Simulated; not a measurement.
Consider the redistribution: `[SiH3][Si]1(Cl)CN1` + `CO[SiH](C)C` → `C[Si]1(Cl)CN1` + `C[SiH](C)O[SiH3]`.

Gas-phase electronic energies from the program, PBE0-D4/def2-TZVP geometries. CCSD(T)/CBS is the MP2 limit (def2-TZVPP, def2-QZVPP) plus CCSD(T) − MP2 in def2-TZVPP, frozen cores. DFT in def2-TZVPP. B3LYP here is the variant with VWN-RPA as its local correlation; programs differ in this. Each species was taken in one conformer, which may not be the lowest.

```json
{"level": "r2SCAN-D4", "ΔE (kJ/mol)": "-197.0", "difference from CCSD(T)/CBS": "7.7"}
{"level": "B3LYP-D4", "ΔE (kJ/mol)": "-196.0", "difference from CCSD(T)/CBS": "8.7"}
{"level": "ωB97X-V", "ΔE (kJ/mol)": "-196.1", "difference from CCSD(T)/CBS": "8.6"}
{"level": "ωB97M-V", "ΔE (kJ/mol)": "-205.5", "difference from CCSD(T)/CBS": "-0.8"}
{"level": "PBE", "ΔE (kJ/mol)": "-173.0", "difference from CCSD(T)/CBS": "31.7"}
{"level": "r2SCAN", "ΔE (kJ/mol)": "-196.9", "difference from CCSD(T)/CBS": "7.8"}
{"level": "PBE0", "ΔE (kJ/mol)": "-185.5", "difference from CCSD(T)/CBS": "19.2"}
{"level": "B3LYP", "ΔE (kJ/mol)": "-195.6", "difference from CCSD(T)/CBS": "9.1"}
{"level": "HF/def2-TZVPP", "ΔE (kJ/mol)": "-218.9", "difference from CCSD(T)/CBS": "-14.2"}
{"level": "CCSD/def2-TZVPP", "ΔE (kJ/mol)": "-205.3", "difference from CCSD(T)/CBS": "-0.6"}
{"level": "CCSD(T)/def2-TZVPP", "ΔE (kJ/mol)": "-201.5", "difference from CCSD(T)/CBS": "3.2"}
{"level": "HF/def2-QZVPP", "ΔE (kJ/mol)": "-221.4", "difference from CCSD(T)/CBS": "-16.7"}
{"level": "SCS-MP2/def2-QZVPP", "ΔE (kJ/mol)": "-214.5", "difference from CCSD(T)/CBS": "-9.8"}
{"level": "HF/CBS(def2)", "ΔE (kJ/mol)": "-221.7", "difference from CCSD(T)/CBS": "-17.0"}
{"level": "MP2/CBS(def2)", "ΔE (kJ/mol)": "-217.5", "difference from CCSD(T)/CBS": "-12.8"}
{"level": "CCSD/CBS(def2)", "ΔE (kJ/mol)": "-208.5", "difference from CCSD(T)/CBS": "-3.8"}
{"level": "CCSD(T)/CBS", "ΔE (kJ/mol)": "-204.7", "difference from CCSD(T)/CBS": "0"}
```

Largest T1 diagnostic among the species: 0.012.

In def2-TZVPP, CCSD(T) changes the Hartree–Fock value by +17.4 kJ/mol (the triples alone add +3.8 kJ/mol) and MP2 changes it by +4.5 kJ/mol. From PBE to PBE0 (25 % exact exchange), in def2-TZVPP and without D4, ΔE moves by −12.5 kJ/mol.

CCSD(T)/CBS has its own doubt, a few kJ/mol and more with outer-core shells, so smaller differences from it don't rank the levels.

Wall times of runs on species here (11 to 15 atoms): PBE0-D4/def2-TZVPP single point (4 runs), 2.9 to 7 s each on 2 to 4 threads, plus one NVIDIA H100 GPU for one of the runs; wB97X-V/def2-TZVPP single point (4 runs), 6.5 to 8.5 s each on 2 to 4 threads, plus one NVIDIA H100 GPU for one of the runs; MP2/def2-QZVPP single point (4 runs), 9.5 to 32 s each on 2 to 4 threads, plus one NVIDIA H100 GPU for one of the runs; PBE0-D4/def2-TZVP vibrational analysis (2 runs), 2.6 to 3.8 min each on 4 threads. They ran on various AMD EPYC and Intel Xeon processors (where recorded). Some hosts and some GPUs were shared, and the program was a development build.
